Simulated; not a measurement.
Nudged elastic band run: CH6BFO

Input:

```yaml
crystal:
  periodic: [false, false, false]
  atoms:
    - { symbol: B, position_ang: [0.003024, -1.352512, -0.235438] }
    - { symbol: F, position_ang: [0.303713, -0.99005, -1.54794] }
    - { symbol: H, position_ang: [-1.185713, -1.472096, 0.003246] }
    - { symbol: H, position_ang: [0.7915, -2.137006, 0.265138] }
    - { symbol: H, position_ang: [1.342309, 0.151808, 0.550917] }
    - { symbol: O, position_ang: [0.383057, 0.042238, 0.631927] }
    - { symbol: C, position_ang: [-0.276108, 1.231183, 0.161684] }
    - { symbol: H, position_ang: [0.072305, 2.090335, 0.749753] }
    - { symbol: H, position_ang: [-1.34578, 1.065399, 0.331959] }
    - { symbol: H, position_ang: [-0.088306, 1.370702, -0.911246] }
basis:
  gaussian: { orbitals: cc-pVDZ }
hamiltonian:
  xc: pbe0
  dispersion: d4
neb:
  order_check: false
  images: 5
  f_tol: 0.05
  max_iterations: 60
  final_atoms:
    - { symbol: B, position_ang: [-0.53652488, -1.46799889, 0.03045976] }
    - { symbol: F, position_ang: [2.52747021, 0.70257593, -0.22861783] }
    - { symbol: H, position_ang: [-1.74285825, -1.44584852, -0.05861471] }
    - { symbol: H, position_ang: [0.12002485, -2.47744347, 0.07207699] }
    - { symbol: H, position_ang: [1.81170952, 0.11844264, -0.07202631] }
    - { symbol: O, position_ang: [0.15233966, -0.30667613, 0.08875667] }
    - { symbol: C, position_ang: [-0.47644467, 0.97348107, 0.04713388] }
    - { symbol: H, position_ang: [0.01407314, 1.56212799, -0.73888788] }
    - { symbol: H, position_ang: [-0.31730278, 1.47167201, 1.0137806] }
    - { symbol: H, position_ang: [-1.5524858, 0.86966836, -0.15406117] }
  initial_path:
    images:
      - { positions_ang: [[0.003024, -1.352512, -0.235438], [0.303713, -0.99005, -1.54794], [-1.185713, -1.472096, 0.003246], [0.7915, -2.137006, 0.265138], [1.342309, 0.151808, 0.550917], [0.383057, 0.042238, 0.631927], [-0.276108, 1.231183, 0.161684], [0.072305, 2.090335, 0.749753], [-1.34578, 1.065399, 0.331959], [-0.088306, 1.370702, -0.911246]] }
      - { positions_ang: [[-0.0040322, -1.35792247, -0.18689324], [0.61614919, -1.0164431, -1.41846061], [-1.13252967, -1.41714428, -0.2206706], [0.62973485, -2.16529173, 0.38664852], [1.30265523, 0.05325227, 0.23813003], [0.40864318, 0.08496061, 0.61487849], [-0.31151321, 1.24186963, 0.21273038], [0.10195765, 2.11860362, 0.69017607], [-1.32172497, 1.10873991, 0.5354134], [-0.28933906, 1.34937654, -0.85195244]] }
      - { positions_ang: [[-0.0110884, -1.36333295, -0.13834849], [0.92858538, -1.0428362, -1.28898121], [-1.07934634, -1.36219256, -0.44458721], [0.46796971, -2.19357746, 0.50815904], [1.26300147, -0.04530345, -0.07465694], [0.43422935, 0.12768322, 0.59782998], [-0.34691841, 1.25255627, 0.26377676], [0.1316103, 2.14687223, 0.63059914], [-1.29766993, 1.15208082, 0.73886781], [-0.49037213, 1.32805108, -0.79265888]] }
      - { positions_ang: [[-0.0181446, -1.36874342, -0.08980373], [1.24102157, -1.06922929, -1.15950182], [-1.026163, -1.30724084, -0.66850381], [0.30620456, -2.22186319, 0.62966956], [1.2233477, -0.14385918, -0.38744391], [0.45981553, 0.17040583, 0.58078147], [-0.38232362, 1.2632429, 0.31482314], [0.16126295, 2.17514085, 0.57102221], [-1.2736149, 1.19542173, 0.94232221], [-0.69140519, 1.30672562, -0.73336532]] }
      - { positions_ang: [[-0.19093803, -1.40182858, -0.0497159], [1.66983778, -0.47862755, -0.84920715], [-1.26506142, -1.3534434, -0.46520745], [0.24414466, -2.30705662, 0.44380537], [1.4194683, -0.05642524, -0.28230471], [0.35732357, 0.01137851, 0.4167732], [-0.4136973, 1.16665563, 0.22559339], [0.11219968, 1.97080323, 0.13438551], [-0.95484419, 1.28750515, 0.96614167], [-0.97843206, 1.16103987, -0.54026393]] }
      - { positions_ang: [[-0.36373145, -1.43491374, -0.00962807], [2.098654, 0.11197419, -0.53891249], [-1.50395983, -1.39964596, -0.26191108], [0.18208476, -2.39225004, 0.25794118], [1.61558891, 0.0310087, -0.17716551], [0.25483162, -0.14764881, 0.25276494], [-0.44507099, 1.07006835, 0.13636363], [0.06313641, 1.76646561, -0.30225118], [-0.63607349, 1.37958858, 0.98996114], [-1.26545893, 1.01535412, -0.34716255]] }
      - { positions_ang: [[-0.53652488, -1.46799889, 0.03045976], [2.52747021, 0.70257593, -0.22861783], [-1.74285825, -1.44584852, -0.05861471], [0.12002485, -2.47744347, 0.07207699], [1.81170952, 0.11844264, -0.07202631], [0.15233966, -0.30667613, 0.08875667], [-0.47644467, 0.97348107, 0.04713388], [0.01407314, 1.56212799, -0.73888788], [-0.31730278, 1.47167201, 1.0137806], [-1.5524858, 0.86966836, -0.15406117]] }
```

Launched with:

```bash
$ dft run input.yaml --threads 2 --pin off --max-ram 3072MiB --backend cpu --events-out ev --progress --plain --runs-dir out
```

Output, in part (warnings, iteration lines, the closing report on the highest movable image, with atoms numbered from 0):

```
NEB end point (image 0): max|allowed force component| = 1.236e-2 eV/Å (the criterion of neb.relax_end_points is 1.000e-2)
NEB end point (image 6): max|allowed force component| = 2.008e-2 eV/Å (the criterion of neb.relax_end_points is 1.000e-2)
NEB iter   1: max|band force component| = 5.625e1 eV/Å  barrier→ = 10.4177 eV  barrier← = 10.0571 eV  Δτ_max = 0.2000 Å  (170 SCF iters)
NEB iter   2: max|band force component| = 9.189e0 eV/Å  barrier→ = 1.3876 eV  barrier← = 1.0270 eV  Δτ_max = 0.2000 Å  (153 SCF iters)
NEB iter   3: max|band force component| = 4.764e0 eV/Å  barrier→ = 1.0160 eV  barrier← = 0.6555 eV  Δτ_max = 0.1994 Å  (138 SCF iters)
NEB iter   4: max|band force component| = 1.804e0 eV/Å  barrier→ = 1.1216 eV  barrier← = 0.7610 eV  Δτ_max = 0.1530 Å  (137 SCF iters)
NEB iter   5: max|band force component| = 7.161e-1 eV/Å  barrier→ = 0.9855 eV  barrier← = 0.6249 eV  Δτ_max = 0.1676 Å  (146 SCF iters)
NEB iter   6: max|band force component| = 9.727e-1 eV/Å  barrier→ = 0.9023 eV  barrier← = 0.5418 eV  Δτ_max = 0.0770 Å  (143 SCF iters)
NEB iter   7: max|band force component| = 5.188e-1 eV/Å  barrier→ = 0.8720 eV  barrier← = 0.5114 eV  CI = image 3  Δτ_max = 0.0841 Å  (139 SCF iters)
NEB iter   8: max|band force component| = 3.436e-1 eV/Å  barrier→ = 0.9183 eV  barrier← = 0.5577 eV  CI = image 3  Δτ_max = 0.0836 Å  (141 SCF iters)
NEB iter   9: max|band force component| = 2.212e-1 eV/Å  barrier→ = 0.9064 eV  barrier← = 0.5459 eV  CI = image 3  Δτ_max = 0.0834 Å  (149 SCF iters)
NEB iter  10: max|band force component| = 2.742e-1 eV/Å  barrier→ = 0.8970 eV  barrier← = 0.5364 eV  CI = image 3  Δτ_max = 0.0418 Å  (146 SCF iters)
NEB iter  11: max|band force component| = 5.396e-1 eV/Å  barrier→ = 0.8922 eV  barrier← = 0.5317 eV  CI = image 3  Δτ_max = 0.0210 Å  (139 SCF iters)
NEB iter  12: max|band force component| = 3.316e-1 eV/Å  barrier→ = 0.8908 eV  barrier← = 0.5302 eV  CI = image 3  Δτ_max = 0.0418 Å  (140 SCF iters)
NEB iter  13: max|band force component| = 4.601e-2 eV/Å  barrier→ = 0.8875 eV  barrier← = 0.5269 eV  CI = image 3  Δτ_max = 0.0833 Å  (137 SCF iters)
NEB iter  14: max|band force component| = 2.524e-1 eV/Å  barrier→ = 0.8801 eV  barrier← = 0.5196 eV  CI = image 3  Δτ_max = 0.0419 Å  (28 SCF iters)
NEB iter  15: max|band force component| = 1.313e-1 eV/Å  barrier→ = 0.8763 eV  barrier← = 0.5157 eV  CI = image 3  Δτ_max = 0.0837 Å  (146 SCF iters)
NEB iter  16: max|band force component| = 6.914e-2 eV/Å  barrier→ = 0.8687 eV  barrier← = 0.5081 eV  CI = image 3  Δτ_max = 0.1652 Å  (145 SCF iters)
NEB iter  17: max|band force component| = 1.197e-1 eV/Å  barrier→ = 0.8584 eV  barrier← = 0.4979 eV  CI = image 3  Δτ_max = 0.0842 Å  (140 SCF iters)
NEB iter  18: max|band force component| = 9.550e-2 eV/Å  barrier→ = 0.8542 eV  barrier← = 0.4937 eV  CI = image 3  Δτ_max = 0.0834 Å  (144 SCF iters)
NEB iter  19: max|band force component| = 2.962e-1 eV/Å  barrier→ = 0.8520 eV  barrier← = 0.4915 eV  CI = image 3  Δτ_max = 0.0419 Å  (147 SCF iters)
NEB iter  20: max|band force component| = 2.284e-1 eV/Å  barrier→ = 0.8507 eV  barrier← = 0.4902 eV  CI = image 3  Δτ_max = 0.0418 Å  (147 SCF iters)
NEB iter  21: max|band force component| = 2.193e-1 eV/Å  barrier→ = 0.8503 eV  barrier← = 0.4898 eV  CI = image 3  Δτ_max = 0.0209 Å  (147 SCF iters)
NEB iter  22: max|band force component| = 2.036e-2 eV/Å  barrier→ = 0.8501 eV  barrier← = 0.4896 eV  CI = image 3  Δτ_max = 0.0000 Å  (265 SCF iters)
Total energy: -6568.25842291 eV, -241.3790449166 hartree
Atom 0 at     0.002224    -1.228355    -0.022987 Å, force    -0.012065    -0.002680     0.007007 eV/Å
Atom 1 at     1.308042    -1.076138    -1.103638 Å, force     0.011909     0.007418    -0.013078 eV/Å
Atom 2 at    -1.006995    -1.206180    -0.685746 Å, force     0.002165    -0.000615     0.002158 eV/Å
Atom 3 at     0.292443    -2.152834     0.691100 Å, force     0.001002    -0.000509    -0.003020 eV/Å
Atom 4 at     1.276658    -0.197769    -0.459382 Å, force    -0.015317    -0.002440     0.013228 eV/Å
Atom 5 at     0.438411     0.097066     0.503778 Å, force     0.010409    -0.005187     0.001083 eV/Å
Atom 6 at    -0.412988     1.218380     0.299745 Å, force    -0.002274     0.007698    -0.006480 eV/Å
Atom 7 at     0.152761     2.126101     0.550222 Å, force     0.001566     0.000696    -0.001229 eV/Å
Atom 8 at    -1.282297     1.144728     0.969170 Å, force     0.001071     0.000108     0.001451 eV/Å
Atom 9 at    -0.768257     1.275003    -0.742261 Å, force     0.001534    -0.004490    -0.001120 eV/Å
Dipole moment:    -0.108826     0.537833     0.033467 e Å
```

It converged. The band force fell under the threshold earlier too, but the program's further tests of the path sent the band on. A vibrational analysis at the climbing image gives one clearly imaginary mode, 766i cm⁻¹: a first-order saddle point. The orbitals stay closed-shell, which can raise the energy where a bond breaks towards radicals; this wasn't checked here.

Final band (atoms are numbered from 1 in the order of the input):

| image | path coordinate (Å) | energy (eV) | B1–F2 (Å) | H5–O6 (Å) | F2–H5 (Å) |
| --- | --- | --- | --- | --- | --- |
| 0 | 0.00 | 0.00 | 1.39 | 0.97 | 2.61 |
| 1 | 1.16 | 0.04 | 1.40 | 0.97 | 2.25 |
| 2 | 2.31 | 0.07 | 1.39 | 0.97 | 2.23 |
| 3 | 3.46 | 0.85 | 1.70 | 1.31 | 1.09 |
| 4 | 4.79 | 0.46 | 2.80 | 1.82 | 0.93 |
| 5 | 6.11 | 0.40 | 3.43 | 1.73 | 0.94 |
| 6 | 7.43 | 0.36 | 3.76 | 1.72 | 0.94 |

The run took 100 s on 2 threads of Intel(R) Xeon(R) 6975P-C (Granite Rapids), with other jobs on the host, peak memory 0.18 GiB.
